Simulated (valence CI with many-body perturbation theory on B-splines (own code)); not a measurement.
**Energy levels of Ds⁹⁵⁺**

Method: relativistic CI+MBPT: five valence electrons over a frozen Dirac-Fock core [Ne], radial functions for each j: 9 s, 9 p, 8 d, 6 f, 3 g, 1 h, with the one-electron correlation potential Σ1, the two-electron term Σ2, the three-electron term Σ3, Breit, model QED; selected CI, second order for the rest (own B-spline code, finite nucleus).

No measured spectrum was set against this ion. As an estimate, large intervals hold to a few tenths of a per cent, small ones and those within an open d or f shell to about a per cent. Among the levels kept, up to 620 cm⁻¹ of a level comes from second order outside the variational space, and about a tenth of that is noise between levels of different J, which matters for small intervals.

Levels 46 to 53 of 53, with energies above the lowest level, (3s^2 3p1/2^2 3p3/2) J=3/2. "Leading %" is the weight of the configuration and term that name the level; weights of strongly mixed levels are sums over their largest components and can fall short. In the jj column 3d3/2^4 stands for four electrons in 3d with j = 3/2. Lifetimes count E1, E2, E3, M1 and M2 decay at the calculated energies, and are blank where another channel may lead or the interval is too uncertain; long ones can be off by a factor of two.

```json
{"No.": "46", "Configuration": "3s.3p3.3d", "Term": "2P°", "J": "3/2", "E (eV)": "3968.6", "Leading %": "26", "Lifetime": "43.6 fs", "Leading jj": "3s 3p1/2^2 3p3/2 3d5/2 (77 %)", "Second component": "10 % 3s.3p3.3d 2D°"}
{"No.": "47", "Configuration": "3s2.3p.3d2", "Term": "2D°", "J": "5/2", "E (eV)": "3971.4", "Leading %": "11", "Lifetime": "72.9 fs", "Leading jj": "3s^2 3p1/2 3d3/2 3d5/2 (54 %)", "Second component": "11 % 3s2.3p.3d2 2F°"}
{"No.": "48", "Configuration": "3s2.3p.3d2", "Term": "4D°", "J": "3/2", "E (eV)": "3973.6", "Leading %": "43", "Lifetime": "147 fs", "Leading jj": "3s^2 3p1/2 3d3/2 3d5/2 (95 %)", "Second component": "18 % 3s2.3p.3d2 2D°"}
{"No.": "49", "Configuration": "3s2.3p.3d2", "Term": "2H°", "J": "9/2", "E (eV)": "3977.3", "Leading %": "57", "Lifetime": "338 fs", "Leading jj": "3s^2 3p1/2 3d3/2 3d5/2 (99 %)", "Second component": "31 % 3s2.3p.3d2 2G°"}
{"No.": "50", "Configuration": "3s2.3p.3d2", "Term": "4P°", "J": "1/2", "E (eV)": "3981.3", "Leading %": "39", "Lifetime": "282 fs", "Leading jj": "3s^2 3p1/2 3d3/2 3d5/2 (79 %)", "Second component": "23 % 3s2.3p.3d2 4D°"}
{"No.": "51", "Configuration": "3s2.3p.3d2", "Term": "4D°", "J": "5/2", "E (eV)": "4053.5", "Leading %": "13", "Lifetime": "3.71 fs", "Leading jj": "3s^2 3p1/2 3d3/2 3d5/2 (68 %)", "Second component": "13 % 3s2.3p.3d2 4F°"}
{"No.": "52", "Configuration": "3s2.3p.3d2", "Term": "2F°", "J": "7/2", "E (eV)": "4054.6", "Leading %": "40", "Lifetime": "4.26 fs", "Leading jj": "3s^2 3p1/2 3d3/2 3d5/2 (80 %)", "Second component": "23 % 3s2.3p.3d2 2G°"}
{"No.": "53", "Configuration": "3s2.3p.3d2", "Term": "2P°", "J": "3/2", "E (eV)": "4068.0", "Leading %": "22", "Lifetime": "3.75 fs", "Leading jj": "3s^2 3p1/2 3d3/2 3d5/2 (74 %)", "Second component": "16 % 3s2.3p.3d2 4D°"}
```

Cost: the run behind this took 2.8 min of wall time on one thread of Arm Neoverse V1. The host was shared with other jobs, which can slow a run.
